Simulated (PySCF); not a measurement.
Molecule: SMILES c1c[se]cn1, C₃H₃NSe.

Molfile (atoms numbered from 1):
```
C3H3NSe
     RDKit          3D

  8  8  0  0  0  0  0  0  0  0999 V2000
   -0.5561   -0.7947   -0.1431 C   0  0  0  0  0  0  0  0  0  0  0  0
   -1.0623    0.4535    0.0850 C   0  0  0  0  0  0  0  0  0  0  0  0
    0.3181    1.6716    0.2721 Se  0  0  0  0  0  2  0  0  0  0  0  0
    1.4263    0.1860   -0.0096 C   0  0  0  0  0  0  0  0  0  0  0  0
    0.8034   -0.9289   -0.1929 N   0  0  0  0  0  0  0  0  0  0  0  0
   -1.1783   -1.6812   -0.2862 H   0  0  0  0  0  0  0  0  0  0  0  0
   -2.1100    0.7417    0.1548 H   0  0  0  0  0  0  0  0  0  0  0  0
    2.5152    0.2852   -0.0130 H   0  0  0  0  0  0  0  0  0  0  0  0
  1  2  2  0
  2  3  1  0
  3  4  1  0
  4  5  2  0
  5  1  1  0
  1  6  1  0
  2  7  1  0
  4  8  1  0
M  END
```

Geometry PBE0-D3(BJ)/def2-SVP throughout; GIAO in PySCF, gas phase, one conformer, non-relativistic; equivalent atoms averaged; functional PBE0.

For orientation, cc-pVTZ gives these shifts δ (against TMS, Me2Se, NH3 at the same level): C4 166.2, C2 131.9, C1 145.9, Se3 663.0, N5 370.8, H8 9.30, H6 8.01, H7 7.68 ppm.

A run gave: C4 166.1, C2 133.2, C1 147.4, Se3 720.8, N5 376.3, H8 9.04, H6 8.02, H7 7.50 ppm (shifts δ (against TMS, Me2Se, NH3 at the same level)).

Q: Which basis set was used in that run?
A. STO-3G
B. 6-31G
C. aug-cc-pVDZ
D. pcSseg-1

A: D. Se3 tells them apart best: pcSseg-1 gives 720.8, STO-3G gives 327.7, aug-cc-pVDZ gives 601.4, 6-31G gives 643.2 ppm.

Wall-clock times with 8 atoms in the input: PBE0/STO-3G NMR shielding, 2.8 s; PBE0/6-31G NMR shielding, 5.6 s; PBE0/aug-cc-pVDZ NMR shielding, 10 s; PBE0/cc-pVTZ NMR shielding, 15 s; PBE0/pcSseg-1 NMR shielding, 20 s. They ran on one thread of Arm Neoverse N1 or Arm Neoverse V1 (where recorded). This isn't a like-for-like benchmark. Some hosts were shared with other jobs.
